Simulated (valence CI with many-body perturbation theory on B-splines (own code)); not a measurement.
Es85+: magnetic and hyperfine properties of the levels

Calculated by configuration interaction combined with many-body perturbation theory (CI+MBPT): four valence electrons over a frozen Dirac-Fock core [Ne], radial functions for each j: 11 s, 11 p, 10 d, 8 f, 5 g, 2 h, with the one-electron correlation potential Σ1 (screened to all orders), the two-electron term Σ2, the three-electron term Σ3, Breit, model QED; selected single and double excitations, second order for the rest, scaled by the run's own slope (own B-spline code, finite nucleus).

The last digits are not significant, and no measured levels were compared; by estimate large intervals hold to a few tenths of a per cent, small ones and those within an open d or f shell to about a per cent. Among the levels kept, up to 610 cm⁻¹ of a level comes from second order outside the variational space, and about a tenth of that is noise between levels of different J, which matters for small intervals.

A/g_I is the dipole constant over the nuclear g factor μ/I (μ in nuclear magnetons, uniformly magnetised nucleus), B/Q the quadrupole constant per barn. Both hold the static response of the core; the bare values leave it out. Large factors of s and p1/2 electrons are usually good to 5 to 10 %; those of open d and f shells near neutrality can be off by tens of per cent, and small factors of p3/2, d and f electrons come from cancelling terms and can be off by a factor of two or in sign, in half-filled shells by more. B is blank for J = 1/2, where it vanishes, and for nearly pure S terms. Energies count from the lowest level. Levels with J = 0 are left out.

Levels are named by their leading jj configuration (3d3/2^4 stands for four electrons in 3d with j = 3/2), which in mixed levels can hold well under half, so a name can repeat and another be missing. Letters in brackets count levels of one name in rising energy.

```
                         Level  E (eV)      g  A/g_I (MHz)  A/g_I bare  B/Q (MHz/b)  B/Q bare
        (3s^2 3p1/2 3p3/2) J=1  1508.9  1.478     -1890000    -1860000       664000    658000
        (3s^2 3p1/2 3p3/2) J=2  1521.1  1.141      3100000     3060000      1290000   1270000
        (3s 3p1/2^2 3p3/2) J=2  1787.6  1.471      7350000     7230000      1270000   1260000
        (3s 3p1/2^2 3p3/2) J=1  1819.4  1.028     -5100000    -5000000       551000    547000
        (3s^2 3p1/2 3d3/2) J=2  1827.6  0.751      2990000     2960000       287000    292000
        (3s^2 3p1/2 3d3/2) J=1  1904.0  0.908     -3440000    -3370000       288000    288000
        (3s 3p1/2^2 3d3/2) J=1  2113.5  0.460     -6630000    -6500000       120000    123000
        (3s 3p1/2^2 3d3/2) J=2  2125.0  1.087      7260000     7150000       236000    241000
        (3s^2 3p1/2 3d5/2) J=2  2167.7  1.268     -1550000    -1520000       200000    202000
        (3s^2 3p1/2 3d5/2) J=3  2171.4  1.086      1870000     1850000       223000    226000
        (3s 3p1/2^2 3d5/2) J=3  2447.1  1.316      4800000     4720000       217000    220000
        (3s 3p1/2^2 3d5/2) J=2  2468.5  1.032     -4540000    -4440000       178000    180000
            (3s^2 3p3/2^2) J=2  3042.5  1.305       617000      612000        42100     41600
    (3s 3p1/2 3p3/2^2) J=2 [a]  3278.6  1.503      4030000     3970000       114000    112000
        (3s 3p1/2 3p3/2^2) J=3  3307.7  1.295      6560000     6460000        65200     64700
    (3s 3p1/2 3p3/2^2) J=2 [b]  3336.5  1.100      1130000     1120000       -10500    -10100
    (3s 3p1/2 3p3/2^2) J=1 [a]  3341.3  1.228      3570000     3520000      -825000   -818000
    (3s 3p1/2 3p3/2^2) J=1 [b]  3363.5  1.310      6470000     6370000       767000    759000
        (3s^2 3p3/2 3d3/2) J=3  3392.3  1.057       739000      738000      1500000   1490000
        (3s^2 3p3/2 3d3/2) J=1  3409.3  1.127       932000      927000      -690000   -685000
        (3s^2 3p3/2 3d3/2) J=2  3412.1  1.043      -356000     -337000       -68400    -67700
(3s 3p1/2 3p3/2 3d3/2) J=2 [a]  3581.4  1.082      1570000     1550000       -83900    -83100
(3s 3p1/2 3p3/2 3d3/2) J=1 [a]  3591.3  1.084      2300000     2280000      -598000   -595000
(3s 3p1/2 3p3/2 3d3/2) J=3 [a]  3599.8  1.099      4170000     4110000       552000    550000
         (3p1/2^2 3p3/2^2) J=2  3625.0  1.245      3640000     3590000       -63000    -64300
    (3s 3p1/2 3p3/2 3d3/2) J=4  3625.4  1.119      5170000     5100000      1450000   1440000
(3s 3p1/2 3p3/2 3d3/2) J=2 [b]  3643.0  0.900      3530000     3480000      -465000   -458000
(3s 3p1/2 3p3/2 3d3/2) J=3 [b]  3657.7  1.135      3570000     3520000      1030000   1020000
(3s 3p1/2 3p3/2 3d3/2) J=1 [b]  3665.1  1.441     1.06e+07    1.04e+07       455000    452000
        (3s^2 3p3/2 3d5/2) J=4  3668.1  1.225       308000      311000      1600000   1580000
(3s 3p1/2 3p3/2 3d3/2) J=3 [c]  3668.5  1.019      1480000     1470000      1170000   1160000
(3s 3p1/2 3p3/2 3d3/2) J=1 [c]  3670.4  0.945      9380000     9230000       263000    263000
(3s 3p1/2 3p3/2 3d3/2) J=2 [c]  3675.8  1.252      1710000     1690000       687000    678000
        (3s^2 3p3/2 3d5/2) J=2  3683.9  1.198       182000      188000      -867000   -857000
```

Run time: the calculation behind this took 1.8 min (wall time) on one thread of Arm Neoverse V1. The host was shared with other jobs, which can slow a run.
